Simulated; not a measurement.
Conformers of `Cl[SiH2]C[SiH2]Cl`, each relaxed with PBE0-D4/def2-TZVP. CBS adds the triple-zeta coupled-cluster correction to the MP2 limit.

Not all of them had a frequency check.

Conformer A:

Cartesian coordinates in Å:
```
Cl 1.174 -2.064 -2.290
Si 0.482 -0.328 -1.420
C -0.134 -0.702 0.299
Si -0.382 0.796 1.373
Cl -1.487 2.201 0.346
H 1.617 0.624 -1.374
H -0.601 0.196 -2.280
H -1.069 -1.266 0.228
H 0.601 -1.345 0.798
H -1.122 0.471 2.614
H 0.922 1.417 1.706
```

Conformer B:

Z-matrix (Å, degrees):
```
Si
C 1 1.861
Cl 1 2.058 2 109.8
H 1 1.482 2 111.0 3 -118.7
H 1 1.482 2 111.0 3 118.8
Si 2 1.861 1 115.1 3 179.2
H 2 1.095 1 108.5 3 -58.9
H 2 1.095 1 108.5 3 57.5
Cl 6 2.058 2 109.8 1 180.0
H 6 1.482 2 111.0 1 61.2
H 6 1.482 2 111.0 1 -61.3
```

**Question.** Which is lowest in electronic energy at CCSD(T)/CBS (frozen core, def2 sets), and by how much? (An estimate is asked.)

**Answer.** The program gave: A; B lies 1.8 kJ/mol higher. Gaps under about 2 kJ/mol don't settle the order.

**Question.** Give the energies relative to A (kJ/mol) with r2SCAN-D4/def2-TZVPP, PBE0-D4/def2-TZVPP, B2PLYP/def2-TZVPP, PBE/def2-TZVPP, r2SCAN/def2-TZVPP, HF/CBS(def2), CCSD/CBS(def2). (Best estimate.)

**Answer.** The program gave:
```json
{"level": "r2SCAN-D4/def2-TZVPP", "B": "1.4"}
{"level": "PBE0-D4/def2-TZVPP", "B": "1.7"}
{"level": "B2PLYP/def2-TZVPP", "B": "0.4"}
{"level": "PBE/def2-TZVPP", "B": "0.2"}
{"level": "r2SCAN/def2-TZVPP", "B": "1.0"}
{"level": "HF/CBS(def2)", "B": "-0.6"}
{"level": "CCSD/CBS(def2)", "B": "1.6"}
```

Wall-clock times of runs on species here (11 atoms): PBE0-D4/def2-TZVPP single point (2 runs), 7.5 to 13 s each on 2 to 4 threads; CCSD(T)/def2-TZVPP single point (2 runs), 7 s to 4.3 min each on 2 to 4 threads, plus one NVIDIA H100 GPU for one of the runs. The processor was Arm Neoverse V2 (where recorded). Some hosts and some GPUs were shared, so the times are rough. The program was a development build.
